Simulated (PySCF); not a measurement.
Calculated NMR data

Level of theory: structure optimised with PBE0-D3(BJ)/def2-SVP, GIAO PBE0/pcSseg-1 shieldings, in PySCF (a single conformation, in vacuum, non-relativistic, one averaged value for each set of equivalent atoms).

Referencing at the same level of theory: ¹H, ¹³C vs TMS. Where no couplings were computed, multiplicities follow the n + 1 count of equivalent neighbours, and m marks all less simple cases (inequivalent or close neighbours, rings, F or P nearby). Acid and N–H amide carbonyl carbons lie up to 10 ppm further downfield in solution (hydrogen bonding). Shifts are as computed. Against solution values, carbons near 30 ppm lie about +2 ppm off and those near 130 ppm about +5 ppm. Of 1211 compounds with measured shifts, 218 miss one by over three times the rms of a fit or turn the order of signals round; such compounds aren't used in these exercises. Groups on amide-type nitrogens are kept apart (slow C–N rotation). OH and NH positions are gas-phase values without hydrogen bonding to other molecules.

**1.** `InChI=1S/C6H9NO3/c7-6(9)4-3-10-2-1-5(4)8/h4H,1-3H2,(H2,7,9)/t4-/m1/s1`. ¹H NMR (600 MHz, computed): δ 7.91 (br, 1H), 4.78 (m, 1H), 4.57 (br, 1H), 4.14 (m, 1H), 3.36 (m, 1H), 3.30 (m, 1H), 2.73 (m, 1H), 2.36 (m, 1H), 2.13 (m, 1H). ¹³C{¹H} NMR (computed): δ 213.3, 168.8, 69.9, 67.9, 52.3, 44.2.

**2.** `C1CCC1[C@@H]1CCC[SiH2]C1`, C9H18Si. ¹H NMR (600 MHz, computed): δ 4.11 (m, 1H), 4.02 (m, 1H), 1.99 (m, 1H), 1.96 (m, 1H), 1.92 (m, 1H), 1.74 (m, 1H), 1.66 (m, 1H), 1.61 (m, 1H), 1.52 (m, 1H), 1.45 (m, 1H), 1.45 (m, 1H), 1.26 (m, 1H), 0.84 (m, 1H), 0.81 (m, 1H), 0.77 (m, 1H), 0.50 (m, 1H), 0.49 (m, 1H), -0.07 (m, 1H). ¹³C{¹H} NMR (computed): δ 47.2 (CH), 45.9 (CH), 33.5 (CH2), 29.4 (CH2), 29.1 (CH2), 27.1 (CH2), 18.4 (CH2), 12.1 (CH2), 9.3 (CH2).

Time and hardware: of two timed runs behind this (PBE0/pcSseg-1 NMR shielding; inputs of 19 to 28 atoms), the shorter needed 66 s of wall time and the longer 2.3 min, on one thread of Arm Neoverse N1 (where recorded). Some hosts were shared with other jobs.
